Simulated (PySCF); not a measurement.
Match the calculated data to a structure.

- Rotational structure: rotational constants A, B, C: 2.988, 1.558, 1.190 GHz [GFN2-xTB]
- UV, first state: lowest singlet excitation: 4.32 eV (287 nm, f = 0.041) [TDDFT wB97X-D/def2-SVPD]
- Polarisability: 82.7 au [wB97X-D/def2-SVPD]
- UV, strongest line: among the 8 lowest singlet transitions: S3 at 6.55 eV (189 nm, f = 0.247) [TDDFT wB97X-D/def2-SVPD]
- Triplet: lowest triplet excitation (Tamm–Dancoff): 3.38 eV [TDA wB97X-D/def2-SVPD]
- Dipole: 3.76 D [wB97X-D/def2-SVPD]

Electronic properties: PySCF, gas phase, density fitting. Levels stand in brackets. Isolated species at its GFN2-xTB geometry (one conformer only).

Problem. Which candidate is it?
A. `C=C/N=C/C#CCN`
B. `CNc1cccnc1`
C. `C=C/N=C\[C@H](C)C#N`

Solution. C. It is `C=C/N=C\[C@H](C)C#N`. Numbering: `[CH2:1]=[CH:2]/[N:3]=[CH:4]\[C@H:5]([CH3:6])[C:7]#[N:8]`. Its formula, C6H8N2, gives 4 degrees of unsaturation: 0 rings and 4 π bonds in the structure found. The optimised geometry has point group C1 and is an asymmetric top.

The others, at the same levels:
- `CNc1cccnc1` fails: its computed lowest singlet excitation is 4.71 eV (263 nm, f = 0.063) (against 4.32 eV), lowest triplet excitation (Tamm–Dancoff) is 3.71 eV (against 3.38 eV) and strongest line among the 8 lowest singlet transitions is S3 at 5.64 eV (220 nm, f = 0.270) (against S3 at 6.55 eV).
- `C=C/N=C/C#CCN` fails: its computed lowest triplet excitation (Tamm–Dancoff) is 2.86 eV (against 3.38 eV), strongest line among the 8 lowest singlet transitions is S3 at 4.91 eV (252 nm, f = 0.812) (against S3 at 6.55 eV) and static isotropic polarisability is 105.6 au (against 82.7 au).

Each candidate is one conformer, not necessarily the lowest. Dipoles, sizes and rotational constants follow the conformer. The torsions of the flexible species, by atom-mapped SMILES:
- `[CH2:1]=[CH:2]/[N:3]=[CH:4]\[C@H:5]([CH3:6])[C:7]#[N:8]`: C1–C2–N3–C4 -56°, N3–C4–C5–C6 -139°
- `[CH3:1][NH:2][c:3]1[cH:4][cH:5][cH:6][n:7][cH:8]1`: C1–N2–C3–C4 16°
- `[CH2:1]=[CH:2]/[N:3]=[CH:4]/[C:5]#[C:6][CH2:7][NH2:8]`: C1–C2–N3–C4 180°, H–N8–C7–C6 59°, H–N8–C7–C6 -59°

Run times: 3 timed runs behind this (TDDFT wB97X-D/def2-SVPD; inputs of 16 atoms) needed 33 to 57 s of wall time each, on one thread of Arm Neoverse V1 (where recorded). Some hosts were shared with other jobs, which can slow a run.
